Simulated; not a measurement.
Reactions of CH7BGeSe (`C[B]([GeH3])[SeH]`).

Program: an electronic-structure code. Geometries: PBE0-D4/def2-TZVP. ΔE: electronic, gas phase. CCSD(T)/CBS adds triple-zeta CCSD(T) − MP2 to the extrapolated MP2 energy (def2 sets, frozen cores). This one scheme is used for every species. def2 core potentials past Kr. For Ge, Se, Sn outer-core shells are correlated without core-valence functions, which leaves a few kJ/mol of doubt a bond. Scalar relativity is left out up to krypton. Each species was taken in one conformer, which may not be the lowest. Close contacts that the SMILES don't draw, and that count in the energies: Se···B 2.25 Å in `B[SiH](F)[SeH]`.

```
                                                                             reaction  HF/CBS(def2) (eV)
              `C[B]([GeH3])[SeH]` + `C[SiH2]C=N` → `C[B](C)[GeH3]` + `N=C[SiH2][SeH]`               0.11
                     `C[B]([GeH3])[SeH]` + `CC(F)F` → `CC(F)(F)[SeH]` + `C[BH][GeH3]`               1.54
                            `C[B]([GeH3])[SeH]` + H₂Se → `[SeH][SeH]` + `C[BH][GeH3]`               0.77
                                      `C[B]([GeH3])[SeH]` + CH₄ → `CB(C)[SeH]` + GeH₄              -0.17
  `C[B]([GeH3])[SeH]` + `C[O][GeH2][AlH2]` → `C[O][GeH2][SeH]` + `C[B]([AlH2])[GeH3]`               0.60
`C[B]([GeH3])[SeH]` + `[CH3][SnH2][AlH2]` → `C[B]([AlH2])[GeH3]` + `[CH3][SnH2][SeH]`               0.64
               `C[B]([GeH3])[SeH]` + `CB[SiH2]O` → `O[SiH2][BH][GeH3]` + `CB(C)[SeH]`              -0.07
      `C[B]([GeH3])[SeH]` + `F[SiH2]C[SiH3]` → `[SiH3]C[SiH2][SeH]` + `C[B](F)[GeH3]`               0.20
                  `C[B]([GeH3])[SeH]` + `B[SiH2]F` → `B[SiH](F)[SeH]` + `C[BH][GeH3]`               0.57
              `C[B]([GeH3])[SeH]` + `CC#C[SiH3]` → `[SiH3]C#[C][GeH3]` + `CB(C)[SeH]`              -0.53
```

**Question.** Give the CCSD(T)/CBS values in the same order. (An estimate is asked.)

**Answer.** The program gave: 0.27, 1.61, 1.06, 0.03, 0.77, 0.83, -0.01, 0.27, 0.16, -0.41 eV.

Largest T1 diagnostic: 0.013, for `O[SiH2][BH][GeH3]`.

Wall-clock times of runs on species here (3 to 13 atoms): PBE0-D4/def2-TZVP relaxation (26 runs), 0.85 s to 2.5 min each on 2 to 4 threads, plus one NVIDIA H100 GPU for one of the runs; PBE0-D4/def2-TZVP vibrational analysis (19 runs), 1.7 s to 3 min each on 2 to 4 threads. They ran on various AMD EPYC, Arm Neoverse and Intel Xeon processors (where recorded). Some hosts and some GPUs were shared with other jobs. The program was a development build.
